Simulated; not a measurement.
Nb IV, 38 electrons, occupied as [Kr] 4d1.5 4f0.5 (fractional occupations, a model configuration). All-electron calculation, scalar-relativistic Kohn-Sham, PBEsol, spin-polarised, spherical densities, point nucleus; open shells are filled with parallel spins first (spin-orbit coupling, left out, can overturn this in heavy ions). Program: a radial shooting solver on a logarithmic mesh with Libxc functionals.

Local quantities along the radius. ELF = 1/(1 + alpha^2) is the electron localisation function; alpha = (tau - tau_W)/tau_unif compares the Pauli kinetic energy density with that of the uniform gas (summed over spins). tau is taken from the large components.

r (bohr)    ELF    alpha
0.002562  1.000  0.02235
0.003444  0.999  0.02413
0.00463   0.999  0.02721
0.006225  0.999  0.03240
0.008303  0.998  0.04103
0.01116   0.997  0.05707
0.01501   0.992  0.08891
0.02018   0.975   0.1595
0.02713   0.900   0.3334
0.03618   0.643   0.7448
0.04865   0.340    1.394
0.06541   0.363    1.324
0.08794   0.643   0.7448
0.1182    0.774   0.5403
0.159     0.591   0.8318
0.212     0.282    1.595
0.285     0.500    1.001
0.3832    0.768   0.5495
0.5152    0.682   0.6824
0.6927    0.234    1.808
0.9314    0.426    1.160
1.242     0.799   0.5008
1.67      0.644   0.7434
2.245     0.158    2.311
3.019     0.015    7.995
4.059     0.008    11.40
5.457     0.005    14.64
7.278     0.001    32.02
9.785     0.000    158.9

On this mesh the ELF has minima near r = 0.057, 0.21, 0.80 bohr, which separate the shells, and maxima near 0.12 (0.77), 0.45 (0.77), 1.2 (0.80).

Self-consistent cycle (total energy in hartree, residual of the potential): 1: -3807.871826, 1e+01; 2: -3813.435400, 5e+00; 3: -3815.451163, 4e-01; 4: -3815.460415, 2e-01; 5: -3815.464042, 3e-02; 6: -3815.464243, 1e-03; 7: -3815.464228, 6e-05; 8: -3815.464228, 2e-05; 9: -3815.464228, 5e-06; 10: -3815.464228, 3e-06; 11: -3815.464228, 2e-06; 12: -3815.464228, 2e-08; 13: -3815.464228, 8e-09.

Time and hardware: the calculation behind this took 0.26 s (wall time) on one thread (processor not recorded).
